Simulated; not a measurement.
Values are calculated unless marked as measured or tabulated.
Fr-, configuration [Rn] 7s2. Level of theory: scalar-relativistic Kohn-Sham, PBE, spin-polarised, spherical densities, point nucleus; hard spherical wall at 1.5 bohr (a radial shooting solver on a logarithmic mesh with Libxc functionals).

Unscreened Slater integrals over Kohn-Sham orbitals (eV). They are taken over the spin-up orbitals. Empty in this configuration: 6d.

integral,value
"F0(7s,7s)",27.549
"F0(7s,6p)",26.960
"G1(7s,6p)",3.3120
"F0(7s,6s)",26.616
"G0(7s,6s)",2.7423
"F0(7s,5d)",27.202
"G2(7s,5d)",2.7611
"F0(7s,6d)",27.495
"G2(7s,6d)",3.8267
"F0(6p,6p)",26.623
"F2(6p,6p)",12.874
"F0(6p,6s)",26.302
"G1(6p,6s)",16.344
"F0(6p,5d)",26.773
"F2(6p,5d)",13.126
"G1(6p,5d)",3.9708
"G3(6p,5d)",4.5156
"F0(6p,6d)",27.088
"F2(6p,6d)",12.738
"G1(6p,6d)",16.468
"G3(6p,6d)",9.9238
"F0(6s,6s)",26.037
"F0(6s,5d)",26.501
"G2(6s,5d)",5.3111
"F0(6s,6d)",26.708
"G2(6s,6d)",10.859
"F0(5d,5d)",27.550
"F2(5d,5d)",15.677
"F4(5d,5d)",11.158
"F0(5d,6d)",27.218
"F2(5d,6d)",13.072
"F4(5d,6d)",8.4376
"G0(5d,6d)",2.8100
"G2(5d,6d)",4.2591
"G4(5d,6d)",4.1956
"F0(6d,6d)",27.642
"F2(6d,6d)",12.777
"F4(6d,6d)",8.6330

Time and hardware: the run behind this needed 0.42 s of wall time on one thread (processor not recorded).
